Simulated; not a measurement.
Task: The mean radii <r> (bohr) of the occupied orbitals of an atom or ion are listed with their occupations. All-electron calculation, Dirac Kohn-Sham, BP86, spin-unpolarised, spherical densities, finite nucleus; Fermi nuclear charge, rms radius of each element as measured or else 0.836 A^(1/3) + 0.57 fm. Program: a radial shooting solver on a logarithmic mesh with Libxc functionals.

orbital  occ.      <r>
1s1/2       2  0.01529
2s1/2       2  0.06359
2p1/2       2  0.05195
2p3/2       4  0.06125
3s1/2       2   0.1653
3p1/2       2   0.1559
3p3/2       4   0.1728
3d3/2       4   0.1498
3d5/2       6   0.1548
4s1/2       2   0.3632
4p1/2       2   0.3632
4p3/2       4   0.3983
4d3/2       4   0.4000
4d5/2       6   0.4110
4f5/2       6   0.4149
4f7/2       8   0.4208
5s1/2       2   0.7894
5p1/2       2   0.8347
5p3/2       4   0.9204
5d3/2       4    1.102
5d5/2       6    1.139
6s1/2       2    1.930
6p1/2       2    2.278
6p3/2       2    2.574

Name the element and its charge. Open shells, if any, fill j = l - 1/2 first.

Result: Z = 85, astatine, charge +1: At+ in [Hg] 6p4. The 1s radius gives Z: for a bare nucleus <r> = (2 gamma + 1)/(2Z) with gamma = sqrt(1 - (Z/c)^2), 0.01511 bohr for Z = 85, and screening makes it slightly larger (0.01529 here). The occupations add up to 84, and the charge is Z minus that.

The calculation behind this took 0.2 s (wall time) on one thread (processor not recorded).
